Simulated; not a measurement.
Two isomers of CH4F2GeO: A = `O[CH](F)[GeH2][F]`, B = `[CH3][Ge]([OH])([F])[F]`.

Program: an electronic-structure code. Geometries: PBE0-D4/def2-TZVP. ΔE: electronic, gas phase. CCSD(T)/CBS is the MP2 limit (def2-TZVPP, def2-QZVPP) plus CCSD(T) − MP2 in def2-TZVPP, frozen cores. DFT in def2-TZVPP. B3LYP here is the variant with VWN-RPA as its local correlation; programs differ in this. For Ge outer-core shells are correlated without core-valence functions, which leaves a few kJ/mol of doubt a bond. Scalar relativity is left out up to krypton. Each species was taken in one conformer, which may not be the lowest.

Problem. Which is lower in electronic energy at CCSD(T)/CBS, and by how much? (Estimate.)

Solution. The program gave: B, by 74.3 kcal/mol.

Problem. Give E(B) − E(A) in kcal/mol with HF/def2-TZVPP, MP2/def2-TZVPP, PBE-D4, B3LYP-D4, B2PLYP, CCSD/def2-TZVPP, ωB97M-V. (An estimate is asked.)

Solution. Computed: HF/def2-TZVPP -74.1, MP2/def2-TZVPP -78.2, PBE-D4 -67.1, B3LYP-D4 -70.0, B2PLYP -73.3, CCSD/def2-TZVPP -74.3, ωB97M-V -71.2. None reverses the order clearly.

Largest T1 diagnostic: 0.012.

From PBE to PBE0 (25 % exact exchange), in def2-TZVPP and without D4, E(B) − E(A) moves by −2.4 kcal/mol.

Wall times of runs on species here (9 atoms): PBE-D4/def2-TZVPP single point (2 runs), 1.8 to 1.9 s each; B97M-V/def2-TZVPP single point, 6 s; MP2/def2-QZVPP single point (2 runs), 16 s each; CCSD(T)/def2-TZVPP single point (2 runs), 2.4 to 2.8 min each. They ran on 4 threads of Arm Neoverse V2 (where recorded). Some hosts were shared, so the times are rough. The program was a development build.
